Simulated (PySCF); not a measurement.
Donors bound to Ga(CH3)3. Isolated molecules, 0 K electronic values unless said otherwise. One relaxed conformer stands for each flexible species; it need not be the lowest. Strings in code marks are SMILES.

The four lowest singlet excitations (Tamm–Dancoff). The numbers are results of PBE-D3(BJ)/def2-TZVP // PBE0-D3(BJ)/def2-SVP (PySCF), not measurements. Excitations are Tamm–Dancoff values on a coarser integration grid. The basis has no diffuse functions, so Rydberg states are missing or too high.

```
state  energy (eV)  wavelength (nm)  oscillator strength
-----  -----------  ---------------  -------------------
S1            2.73              454                0.002
S2            2.75              451                0.044
S3            3.13              396                0.002
S4            3.20              387                0.000
```

Task: Which member gives these states?
A) [Ga(CH3)3(pyridine)]
B) [Ga(CH3)3(CH3OH)]
C) [Ga(CH3)3(CH3CN)]
D) [Ga(CH3)3(S(CH3)2)]

Result: A, [Ga(CH3)3(pyridine)]
